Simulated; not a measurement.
Computed order of ionisation of thallium. At each step one electron was removed from each of the four highest sub-shells of the ion before, moves of one valence electron (up to charge 6) and the configuration listed by NIST were tried, and the lowest configuration was kept. Calculated with a radial shooting solver on a logarithmic mesh with Libxc functionals: scalar-relativistic Kohn-Sham, BLYP, spin-polarised, spherical densities, finite nucleus; Fermi nuclear charge, rms radius of each element as measured or else 0.836 A^(1/3) + 0.57 fm. Open shells are filled with parallel spins first.

| species | lowest configuration found | NIST configuration | margin to the next tried (eV) | IE (eV) | NIST IE (eV) | kind |
|---|---|---|---|---|---|---|
| Tl | [Hg] 6p1 | same | 6.551 | 5.285 | 6.108 | exp. |
| Tl+ | [Hg] | same | 7.676 | 20.613 | 20.428 | exp. |
| Tl2+ | [Xe] 4f14 5d10 6s1 | same | 8.374 | 30.446 | 29.852 | exp. |
| Tl3+ | [Xe] 4f14 5d10 | same | 9.226 | 51.443 | 51.14 | exp. |
| Tl4+ | [Xe] 4f14 5d9 | same | 11.847 | 66.587 | 62.6 | exp. |
| Tl5+ | [Xe] 4f14 5d8 | same | 14.579 | 82.499 | 80 | theory |
| Tl6+ | [Xe] 4f14 5d7 | same | 17.408 | 99.091 | 98 | theory |
| Tl7+ | [Xe] 4f14 5d6 | same | 66.159 | 116.31 | 116 | theory |
| Tl8+ | [Xe] 4f14 5d5 | same | 67.447 | 139.04 | 135 | theory |
| Tl9+ | [Xe] 4f14 5d4 | same | 63.800 | 157.93 | 158 | theory |
| Tl10+ | [Xe] 4f14 5d3 | same | 65.757 | 177.31 | 177 | theory |
| Tl11+ | [Xe] 4f14 5d2 | same | 67.833 | 197.11 | 198 | theory |
| Tl12+ | [Xe] 4f14 5d1 | same | 70.058 | 217.26 | 218 | semi-emp. |
| Tl13+ | [Xe] 4f14 | same | 72.489 | 312.89 | 307 | semi-emp. |

Reference values: NIST Atomic Spectra Database (exp. = measured, semi-emp. = semi-empirical, theory = theoretical value adopted there). Open shells are spherical and high-spin; term and fine-structure splittings are not resolved. Spin-orbit splitting is averaged out at the scalar-relativistic level.

Beside tabulated values, note that scalar-relativistic runs lack spin-orbit coupling.

Run times: 15 timed runs behind this took 0.18 to 2.7 s of wall time each (median 0.21 s), on one thread (processor not recorded).
